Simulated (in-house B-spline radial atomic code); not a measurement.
Radial electron density of the nobelium ion No⁺, [Rn] 5f14 7s1. Method: scalar-relativistic (X2C) SCAN, spin-polarised, spherical fractional occupations, Fermi nucleus of rms radius 5.89892 fm. Calculated with a B-spline radial code for spherical atoms.

One-electron X2C: radii and densities carry no picture-change correction, so inner-shell <1/r> comes out high (for 1s by about 2 % at Z = 33, 5 % at 54, 10 % at 75, 30 % at 118) and <r> low.

Columns: r (bohr), 4πr²n(r) (electrons per bohr), bar.

```
0.000196     12.5 ###
0.000248    16.41 ###
0.000313    21.23 #####
0.000396    27.27 ######
0.000501    34.71 #######
0.000633    43.74 #########
  0.0008    54.63 ############
 0.00101    67.47 ##############
 0.00128    82.56 ##################
 0.00162    99.38 #####################
 0.00204      117 #########################
 0.00258      135 #############################
 0.00326    151.2 ################################
 0.00412    163.5 ###################################
 0.00521    169.3 ####################################
 0.00659    166.9 ###################################
 0.00833    156.7 #################################
  0.0105    142.6 ##############################
  0.0133    132.4 ############################
  0.0168    135.8 #############################
  0.0213    157.4 #################################
  0.0269    188.3 ########################################
   0.034    207.3 ############################################
  0.0429    197.4 ##########################################
  0.0543      170 ####################################
  0.0686    163.9 ###################################
  0.0867    190.3 ########################################
    0.11    200.9 ###########################################
   0.138    163.4 ###################################
   0.175    131.2 ############################
   0.221    146.9 ###############################
    0.28    144.2 ###############################
   0.354    92.06 ####################
   0.447    57.74 ############
   0.565    55.73 ############
   0.714    48.37 ##########
   0.902    32.56 #######
    1.14    20.96 ####
    1.44    12.76 ###
    1.82    6.379 #
     2.3    2.545 #
    2.91   0.9503 
    3.68   0.4108 
    4.65    0.164 
    5.88  0.04088 
    7.43 0.005488 
     9.4 0.0003112 
    11.9 7.412e-06
```

On this grid the curve has 4 maxima, near 0.00521, 0.034, 0.11, 0.221 bohr.

The 5f up radial function P(r) = rR(r), positive near the nucleus:

```tsv
r (bohr)	P
0.0168	0.001723
0.0269	0.008278
0.0429	0.03488
0.0686	0.1234
0.11	0.3288
0.175	0.5514
0.28	0.3686
0.447	-0.4306
0.714	-1.037
1.14	-0.8507
1.82	-0.4082
2.91	-0.1311
4.65	-0.02628
7.43	-0.002099
```

The calculation behind this took 0.63 s of wall time on one thread (processor not recorded).
